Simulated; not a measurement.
Dispersion coefficients C6 (hartree bohr^6) between ground-configuration atoms and ions, from the Casimir-Polder integral (3/pi) of alpha_A(iw) alpha_B(iw). Calculated with a radial shooting solver on a logarithmic mesh with Libxc functionals: non-relativistic Kohn-Sham, LB94 model potential, spin-unpolarised, spherical densities, point nucleus. Response by self-consistent Sternheimer equations with the Hartree and adiabatic LDA kernel. For heavy and open-shell atoms this level of theory can miss by tens of per cent.

\begin{tabular}{lrrrrr}
C6 & Ra3+ & Sc3+ & Eu2+ & Gd+ & Ga2+ \\ \hline
Ra3+ & 89.84 &  &  &  &  \\
Sc3+ & 22.41 & 5.923 &  &  &  \\
Eu2+ & 67.63 & 17.20 & 51.23 &  &  \\
Gd+ & 183.6 & 41.09 & 134.1 & 530.3 &  \\
Ga2+ & 43.73 & 10.49 & 32.54 & 101.1 & 22.33 \\
\end{tabular}

Static polarisabilities (bohr^3): Ra3+ ([Hg] 6p5) 11.53, Sc3+ ([Ar]) 2.212, Eu2+ ([Xe] 4f7) 8.192, Gd+ ([Xe] 4f7 5d1 6s1) 61.79, Ga2+ ([Ar] 3d10 4s1) 7.765. The combination rule 2 Ca Cb / ((alpha_b/alpha_a) Ca + (alpha_a/alpha_b) Cb) gives 22.12 for Sc3+-Ra3+, against 22.41 from the integral.

Time and hardware: 5 timed runs behind this took 0.3 to 5.8 s of wall time each (median 0.91 s), on one thread (processor not recorded).
